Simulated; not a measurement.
Breaking the Be1–H2 bond in BeH2Se (SMILES [BeH][SeH]) (multiplicity 1 held, fragments rigid). Energies count from the point at 1.326 Å.
Geometry at that point (charge 0, multiplicity 1):
```xyz
4

Be    -0.6897    -0.7607    -1.4180
H     -1.2093    -1.3411    -2.4906
Se     0.0918     0.1603     0.2240
H      0.8465    -1.0648     0.5466
```

Restricted levels (R-, RO-) in cc, def2 and unpolarised 6-31G sets keep to the state of the molecule at rest. Unrestricted levels (U-) break spin symmetry where that is lower. Curves can end on different states.

Correlated levels freeze the cores. Filled d and f shells under p-block atoms count as core.

Programs: an electronic-structure code (Gaussian orbitals). Each number belongs to the level named beside it.

**Question.** One of these levels gives 3.750 eV for the energy at R = 4.242 Å. Which one is it?
A. R-CCSD(T)/aug-cc-pVDZ
B. R-MP2/aug-cc-pVDZ
C. R-CCSD/aug-cc-pVDZ
D. U-HF/aug-cc-pVDZ

**Answer.** A, R-CCSD(T)/aug-cc-pVDZ. The others give 3.181 (U-HF/aug-cc-pVDZ), 5.389 (R-MP2/aug-cc-pVDZ), 4.166 (R-CCSD/aug-cc-pVDZ). This far out the restricted values show a failure of the methods on a closed-shell reference and are not the bond's true energy: R-MP2 and R-CCSD end too high, while R-CCSD(T) tends to turn over and here lies below U-CCSD(T) in the same basis.

Doubts at one or more of the structures used: a spin-contaminated determinant (U-HF/aug-cc-pVDZ); a restricted determinant that unrestricted orbitals would lower (R-MP2/aug-cc-pVDZ, R-CCSD/aug-cc-pVDZ, R-CCSD(T)/aug-cc-pVDZ); other coupled-cluster roots lie near (R-CCSD/aug-cc-pVDZ, R-CCSD(T)/aug-cc-pVDZ); T1 above 0.05 (R-CCSD/aug-cc-pVDZ, R-CCSD(T)/aug-cc-pVDZ).

The program is a first-principles code.
